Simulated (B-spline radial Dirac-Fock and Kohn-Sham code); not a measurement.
Relativistic shifts of the levels of No⁶⁵⁺

System: nobelium as No⁶⁵⁺ in the configuration 1s2 2s2 2p6 3s2 3p6 3d10 4s2 4p6 4d1.

Both columns are ΔSCF binding energies of the configuration average from a radial atomic solver: non-relativistic Hartree-Fock with a point nucleus, and Dirac-Fock with a finite nucleus and the Coulomb interaction alone, averaged over the two j levels with weights 2j+1.

```csv
shell,Hartree-Fock (eV),Dirac-Fock (eV),shift (eV),shift (%)
1s,129149.3,154361.7,+25212.42,+19.52
2s,26291.1,33460.0,+7168.89,+27.27
2p,25623.9,28165.8,+2541.93,+9.92
3s,9637.7,11621.4,+1983.68,+20.58
3p,9319.9,10125.4,+805.56,+8.64
3d,8742.6,8769.4,+26.83,+0.31
4s,4804.9,5522.4,+717.49,+14.93
4p,4644.4,4954.2,+309.78,+6.67
4d,4399.4,4441.5,+42.10,+0.96
```

Relativity binds 1s, 2s, 2p, 3s, 3p, 3d, 4s, 4p, 4d more strongly, among those listed most of all 2s in relative terms.

Values without a named source are computed, but for edge energies of neutral atoms, which are taken from tables.
